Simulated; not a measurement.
`C=C(F)BS` + `CC(O)O[SiH3]` → `[SiH3]OBS` + `C=C(F)C(C)O`  (formal exchange of groups at a B–C bond)

Computed with an electronic-structure code on PBE0-D4/def2-TZVP structures; ΔE is electronic, products minus reactants. CCSD(T)/CBS adds triple-zeta CCSD(T) − MP2 to the extrapolated MP2 energy (def2 sets, frozen cores). Functionals use def2-TZVPP. One conformer a species, not always the lowest.

Problem. Is it downhill or uphill in electronic energy at CCSD(T)/CBS, and by how much? (Estimate.)

Solution. The calculation gave: Downhill: ΔE = -29.5 kcal/mol.

Problem. What do these levels give: r2SCAN-D4, ωB97X-V, ωB97M-V, PBE, HF/def2-TZVPP, SCS-MP2/def2-TZVPP? (Estimate.)

Solution. Computed: r2SCAN-D4 -28.0, ωB97X-V -28.7, ωB97M-V -29.1, PBE -26.5, HF/def2-TZVPP -30.0, SCS-MP2/def2-TZVPP -29.7 kcal/mol.

Largest T1 diagnostic among the species: 0.014.

From PBE to PBE0 (25 % exact exchange), in def2-TZVPP and without D4, ΔE moves by −1.5 kcal/mol.

Wall times of runs on species here: CCSD(T)/def2-TZVPP single point (4 runs), 59 s to 7.7 min each. They ran on 2 to 4 threads of Arm Neoverse V1 or Arm Neoverse V2 (where recorded). Some shared hosts; development build.
